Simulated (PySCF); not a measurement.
An unknown gives this computed stick spectrum. The calculation used TDDFT wB97X-D/def2-SVPD, vertical, gas phase, core orbitals frozen in the response (PySCF 2.14.0, density-fitted response routines). Geometries: GFN2-xTB, one conformer each.

```
state  ν̃ (cm⁻¹)       f  main configurations (H = HOMO, L = LUMO)
   S1      46970  0.0038                    H→L (68%), H→L+1 (29%)
   S2      49800   0.039       H→L+1 (56%), H→L (25%), H→L+3 (12%)
   S3      51090   0.146                               H→L+2 (84%)
   S4      56760  0.0094     H→L+5 (58%), H→L+4 (15%), H→L+6 (12%)
   S5      57240   0.048      H→L+3 (53%), H→L+8 (14%), H→L+5 (8%)
   S6      59880   0.019     H→L+4 (36%), H→L+5 (26%), H→L+6 (23%)
   S7      60890   0.014     H→L+4 (35%), H→L+6 (28%), H→L+7 (13%)
   S8      61920  0.0012     H→L+7 (65%), H→L+6 (13%), H→L+8 (12%)
```

Triplets computed (Tamm–Dancoff): 4.22, 5.74, 6.15 eV.

Question: Which candidate is it?
A. `[H]/N=C\CCO[SiH2]O`
B. `C(/C=N\[H])CO[SiH2]N`
C. `[SiH3][C@@H]1C=CO[SiH2]1`

Answer: C. Its S1, at 5.82 eV, is the highest among the candidates; the nearest of the others has S1 at 5.24 eV. S1 is HOMO→LUMO (68%), HOMO→LUMO+1 (29%). Löwdin shares by element: HOMO carbon 61%, oxygen 20% (atoms not listed hold the other 18%); LUMO silicon 45%, hydrogen 20% or more (atoms not listed hold the other 34%). At the same level the other candidates give, for their lowest levels:
- `[H]/N=C\CCO[SiH2]O`: 5.23 eV (f 0.002); 7.44 eV (f 0.008); 7.49 eV (f 0.020); 7.76 eV (f 0.015); 7.96 eV (f 0.022); T1 4.48 eV; HOMO -9.29, LUMO 1.60 eV
- `[H]/N=C\CCO[SiH2]N`: 5.24 eV (f 0.003); 6.95 eV (f 0.007); 7.04 eV (f 0.032); 7.26 eV (f 0.005); 7.51 eV (f 0.086); T1 4.51 eV; HOMO -9.33, LUMO 1.45 eV

Timing: 3 timed runs behind this (TDDFT wB97X-D/def2-SVPD; inputs of 14 to 17 atoms) took 57 s to 2.3 min of wall time each, on one thread of Arm Neoverse N1 or Intel Xeon at 2.5 GHz. The hosts were shared with other jobs, which can slow a run.
